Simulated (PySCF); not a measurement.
All of these have the formula C6H8F4. Computed, not measured: PySCF, TDDFT B3LYP/def2-SVPD, vertical, gas phase, core orbitals frozen in the response. Geometries: PBE0-D3(BJ)/def2-SVP; one conformer of each isolated species. Triplets are in the Tamm–Dancoff approximation. 'Strongest' means the level of largest summed f among the lowest 10 singlets; it needn't be the same kind of state in each.

Question: Rank by computed lowest singlet excitation energy, highest first.
A. `FC(C1[C@@H](F)CC[C@@H]1F)F`
B. `C/C=C(/CF)CC(F)(F)F`
C. `C[C@]1(F)C[C@@H](C(F)(F)F)C1`
D. `CC(C)(F)CC(F)=C(F)F`

Answer: A (8.41 eV), C (8.15 eV), B (6.77 eV), D (6.23 eV).

```tsv
SMILES	S1 (eV)	f (S1)	T1 (eV)	f (strongest)	α (au)	S1 mainly
FC(F)C1[C@@H](F)CC[C@@H]1F	8.41	0.008	8.13	0.02	70.6	H→L (91%)
C[C@]1(F)C[C@@H](C(F)(F)F)C1	8.15	0.050	8.02	0.05	72.5	H→L (98%)
C/C=C(/CF)CC(F)(F)F	6.77	0.149	4.24	0.28	77.7	H→L+1 (52%)
CC(C)(F)CC(F)=C(F)F	6.23	0.011	4.44	0.30	77.0	H→L (60%)
```

H and L stand for HOMO and LUMO.

Mean S1 by what the SMILES shows (count): single bonds only 8.28 eV (2); a double or triple bond but no aromatic ring 6.50 eV (2).

Without π bonds the low states are Rydberg-like; a valence basis with one diffuse set may place them up to an eV too high.

Cost: 4 timed runs behind this (TDDFT B3LYP/def2-SVPD; inputs of 18 atoms) took 2.5 to 9.3 min of wall time each, on one thread of various Arm Neoverse and Intel Xeon processors. The hosts were shared with other jobs.
